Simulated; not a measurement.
# Which is lower?

The two ends of one reaction step of CH13ClSi4, closed shell (PBE0-D4/def2-TZVP).

A:

Si1  (0.040, -0.365, -0.349)
Si2  (1.805, -0.310, 1.185)
Si3  (0.018, 1.693, -1.482)
Si4  (-1.939, -0.757, 0.855)
C5  (0.318, -1.767, -1.586)
H6  (0.079, 2.038, 2.198)
Cl7  (-1.012, 2.671, 1.956)
H8  (3.115, -0.067, 0.521)
H9  (1.900, -1.572, 1.971)
H10  (1.600, 0.800, 2.167)
H11  (-1.361, 2.219, -1.652)
H12  (0.841, 2.713, -0.780)
H13  (0.610, 1.479, -2.834)
H14  (-2.323, -2.184, 0.656)
H15  (-1.746, -0.535, 2.312)
H16  (-3.058, 0.100, 0.381)
H17  (0.362, -2.731, -1.075)
H18  (-0.499, -1.806, -2.310)
H19  (1.250, -1.621, -2.135)
(Å)

B:

```
atom    x (Å)    y (Å)    z (Å)
 Si1  -0.8062   0.2477  -0.4114
 Si2   3.0868  -0.3045   2.2794
 Si3  -0.9499   1.8269  -2.1338
 Si4  -2.9107  -0.6110   0.1496
  C5   0.4108  -1.1121  -0.8182
  H6   2.7109   0.8106   3.1820
 Cl7  -0.1174   1.2687   1.2709
  H8   3.2414   0.1986   0.8915
  H9   2.0404  -1.3569   2.3135
 H10   4.3768  -0.8901   2.7287
 H11  -1.8846   2.9174  -1.7511
 H12   0.3923   2.4059  -2.4123
 H13  -1.4561   1.1732  -3.3729
 H14  -3.4809  -1.3431  -1.0157
 H15  -2.7912  -1.5535   1.2948
 H16  -3.8327   0.4949   0.5187
 H17   0.5007  -1.8127   0.0146
 H18   0.0707  -1.6629  -1.6996
 H19   1.3987  -0.6972  -1.0288
```

Basis: def2-TZVPP; cores frozen in the correlated methods. B3LYP uses VWN-RPA correlation.

**Question.** Which structure is lower at CCSD(T), and by how much? (Judge from chemistry; the value comes from the calculation.)

**Answer.** The calculation gives: B, by 85.1 kJ/mol (electronic energy, against the other). By their contacts, A is a complex of CH₁₂Si₄ ([CH3][Si]([SiH3])([SiH3])[SiH3]) + HCl and B is a complex of CH₉ClSi₃ ([CH3][Si]([SiH3])([SiH3])[Cl]) + SiH₄.

All methods give the same order:

```tsv
method	E(B) − E(A) (kJ/mol)
SPW92	-65.2
PBE-D4	-71.3
BLYP-D4	-85.0
r2SCAN-D4	-84.4
B97M-V	-83.1
PBE0-D4	-76.8
B3LYP-D4	-88.6
r2SCAN0-D4	-86.5
BHLYP-D4	-95.4
CAM-B3LYP-D4	-93.9
wB97X-V	-89.3
wB97M-V	-91.7
B2PLYP	-96.7
PBE-QIDH	-86.9
RPA on PBE	-86.4
HF	-122.6
MP2	-90.8
CCSD	-89.9
CCSD(T)	-85.1
```

No T1 diagnostic of these runs exceeds 0.013.

Labels in which every atom is bracketed show which atoms are joined, not bond orders.

For scale, one of the runs: CCSD(T)/def2-TZVPP, 423 basis functions, launched by `dft run in.yaml --threads 4 --pin off --events-out ev --progress --plain --max-ram 66560MiB --backend cuda --devices 0, --max-vram 37GiB`. Time: 22 s of wall clock on 4 CPU threads of an AMD EPYC 7R13 and a share of one NVIDIA H100; the host was shared. Peak host memory: 0.96 GiB.
